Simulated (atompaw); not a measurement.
**Building the PAW (atompaw) potential for Ti (Z = 22) (LDA (PW92), scalar-relativistic).**

Input for atompaw 4.2.0.5:

```
Ti 22
LDA-PW scalarrelativistic loggrid 1500 logderivrange -2 5 176
4 4 3 0 0 0
4 0 1
4 1 1
3 2 2
0 0 0
c
c
c
v
c
c
v
v
2
2.75 2.55 2.60 2.40
y
1.15
n
y
0.85
n
y
0.3
n
custom polynom vanderbiltortho sinc
bessel
2.75
2.75
2.75
2.75
2.30
2.75
PWSCFOUT
UPFDX 0.0125d0 UPFXMIN -7.d0 UPFZMESH 22.d0
END
```

Command:

```bash
atompaw < Ti.input > Ti.log
```

The program printed (summary file):

```
Completed calculations for Ti (AE)

 Exchange-correlation type: LDA, Perdew-Wang correlation

 Radial integration grid is logarithmic
 r0 =   3.7230371E-04 h =   8.1906817E-03   n =      1500 rmax =   8.0000000E+01

 Scalar relativistic calculation

 AEatom converged in  36 iterations
   nz     =  22.00
   delta  =       1.968361143981E-17

 All Electron Orbital energies:
  n  l      occupancy      energy
  1  0      2.0000000E+00 -3.5701366E+02
  2  0      2.0000000E+00 -3.9451964E+01
  3  0      2.0000000E+00 -4.6752064E+00
  4  0      1.0000000E+00 -3.9494463E-01
  2  1      6.0000000E+00 -3.2727419E+01
  3  1      6.0000000E+00 -2.9493991E+00
  4  1      1.0000000E+00 -1.5856125E-01
  3  2      2.0000000E+00 -4.1891694E-01

 Total energy
   Total                    :    -1703.21890434310421

 ---
 Completed calculations for Ti (SC)

 Exchange-correlation type: LDA, Perdew-Wang correlation

 Radial integration grid is logarithmic
 r0 =   3.7230371E-04 h =   8.1906817E-03   n =      1500 rmax =   8.0000000E+01

 Scalar relativistic calculation

 SCatom converged in   1 iterations
   nz     =  22.00
   delta  =       3.965896595076E-17

 Valence Electron Orbital energies:
  n  l      occupancy      energy
   4  0      1.0000000E+00 -3.9494463E-01
   4  1      1.0000000E+00 -1.5856125E-01
   3  2      2.0000000E+00 -4.1891694E-01

 Total energy
   Total                    :    -1703.21890434291799
   Valence                  :      -83.09900913648991

 PAW parameters:
       lmax =            2
         rc =    2.7608159231658895
        irc =         1089
   rc_shape =    2.5645930434247739
    rc_vloc =    2.6069567129388846
    rc_core =    2.4019106475939962
   Vloc: truncated form - Vps(r)=A.sin(qr)/r for r<rc
   Projector type: polynomial pseudization + Vanderbilt ortho.
   Sinc^2 compensation charge shape zeroed at   2.5646E+00

 Number of basis functions     6
 No.   n  nodes  l      Energy         Cp coeff         Occ
  1    4    3    0   -0.3949446E+00 -0.7721006E+03  0.1000000E+01
  2  999    4    0    0.1150000E+01 -0.6647700E+01  0.0000000E+00
  3    4    2    1   -0.1585612E+00 -0.1000940E+05  0.1000000E+01
  4  999    3    1    0.8500000E+00 -0.5375246E+03  0.0000000E+00
  5    3    0    2   -0.4189169E+00  0.1332658E+01  0.2000000E+01
  6  999    1    2    0.3000000E+00  0.4695337E+01  0.0000000E+00

 Eigenvalues of overlap operator (in the basis of projectors):
    1        1.63561729E-02
    2        7.44139923E-01
    3        1.85864058E+00
    4        6.68796436E+01
    5        4.08153154E+02
    6        1.64225929E+03

 Orbital leakage outside PAW augmentation regions
   orb  is_core?  %out_of_sphere
   1 0    T           0.00
   2 0    T           0.00
   3 0    T           0.09
   4 0    F          66.47
   2 1    T           0.00
   3 1    T           0.38
   4 1    F          86.27
   3 2    F          10.16

 Summary of PAW energies
   Total valence energy     :    -83.09899470474798
   Smooth energy            :      4.84920067437722
   One center               :    -87.94819537912521
   Smooth kinetic           :      3.53544636084192
   Vloc energy              :      0.60032495682244
   Smooth exch-corr         :     -1.91625052037029
   One-center xc            :    -78.07564769035780
```

Note: ghost states, extra bound levels that the all-electron valence spectrum of the same l lacks: p at -9.3 eV, s at -9.0 eV. A true bound ghost makes a file unfit for plane-wave use.

The run took about 4 s on one core of a shared server CPU.
